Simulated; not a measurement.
The numbers below are computed, except where a source is named.
Initial-state core-level shifts of neutral roentgenium when its valence configuration changes from [Rn] 5f14 6d10 7s1. Level of theory: Dirac Kohn-Sham, PBE, spin-unpolarised, spherical densities, finite nucleus; open shells fill j = l - 1/2 first; Fermi nuclear charge, rms radius 6.05 fm (estimated from 0.836 A^(1/3) + 0.57 fm) (a radial shooting solver on a logarithmic mesh with Libxc functionals). Shifts are changes of the shell-averaged eigenvalues in eV (positive: less bound); the change of the density at the nucleus, which sets a Mossbauer isomer shift, is in e/bohr^3, on a base of 3.199e+07.

valence                     3p       4s       5d       6s  density at nucleus
5f14 6d10 7s0.5 7p0.5   -0.663   -0.667   -0.666   -0.666                -616
5f14 6d9.5 7s1.5        -0.716   -0.711   -0.712   -0.708                +760
5f14 6d9 7s2            -1.469   -1.459   -1.459   -1.449               +1552
5f13 6d10 7s2          -10.791  -10.545   -8.847   -5.689               +2505
5f13 6d10 7s1 7p1      -12.122  -11.883  -10.182   -7.024               +1209
5f12 6d10 7s1 7p2      -24.767  -24.247  -20.670  -14.220               +2540
5f14 6d9 7s0.5 7p1.5    -3.380   -3.380   -3.375   -3.361                -340
5f14 6d9 7s1 7p1        -2.774   -2.770   -2.767   -2.755                +309
5f14 6d8 7s1.5 7p1.5    -5.001   -4.987   -4.976   -4.938               +1349

Cost: 10 timed runs behind this took 0.27 to 0.3 s of wall time each (median 0.29 s), on one thread (processor not recorded).
